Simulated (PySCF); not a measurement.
Calculation: PBE-D3(BJ)/def2-TZVP // r2SCAN-D4/def2-SVP (PySCF). Gas-phase values, no solvent. One relaxed conformer stands for a flexible species; it need not be the lowest. 

Reference species: [Zn(OCH3)2] (neutral, multiplicity 1).

```json
{
  "HOMO": "-5.95 eV",
  "charge on the central atom (meta-Löwdin)": "1.24 e",
  "HOMO–LUMO gap": "4.05 eV"
}
```

Changed species: [Zn(OCH3)(N(CH3)2)] (1 of 2 OCH3 replaced by N(CH3)2; the reference has 0 of 2 OCH3 replaced by N(CH3)2).

Q: Give the shifts of the HOMO, charge on the central atom (meta-Löwdin) and HOMO–LUMO gap.

A: the HOMO rises by 1.25 eV, to -4.70 eV; the charge on the central atom (meta-Löwdin) falls by 0.09 e, to 1.15 e; the HOMO–LUMO gap falls by 0.82 eV, to 3.23 eV.
